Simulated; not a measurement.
These are the eigenvalues of the occupied orbitals of an atom or ion with whole-number occupations (hartree). Method: Dirac Kohn-Sham, PBE, spin-unpolarised, spherical densities, finite nucleus; Fermi nuclear charge, rms radius of each element as measured or else 0.836 A^(1/3) + 0.57 fm; computed with a radial shooting solver on a logarithmic mesh with Libxc functionals.

1s1/2: -4845.451
2s1/2: -928.2655
2p1/2: -898.1215
2p3/2: -714.5443
3s1/2: -242.5805
3p1/2: -228.5575
3p3/2: -185.6728
3d3/2: -163.4295
3d5/2: -155.0043
4s1/2: -67.88207
4p1/2: -61.40501
4p3/2: -49.91246
4d3/2: -39.61567
4d5/2: -37.54144
4f5/2: -23.99349
4f7/2: -23.42795
5s1/2: -19.70050
5p1/2: -17.05832
5p3/2: -14.10379
5d3/2: -10.17214
5d5/2: -9.71315
6s1/2: -6.77804
6p1/2: -5.85214
5f5/2: -5.27104
6p3/2: -5.14124

Which element is it, and in what charge state? The configuration may be excited.

Answer. Z = 97, berkelium, charge +9: Bk9+ in [Rn] 5f(5/2: 2, 7/2: 0). The list shows which subshells hold electrons but not how many an open one holds; the 1s level, -4845.5 hartree, gives Z - s = 98.4 by -(Z - s)^2/2, which with screening and relativity narrows Z to a few neighbours, and the depths of the outer levels then fix element, charge and occupations together.

The calculation behind this needed 0.18 s of wall time on one thread (processor not recorded).
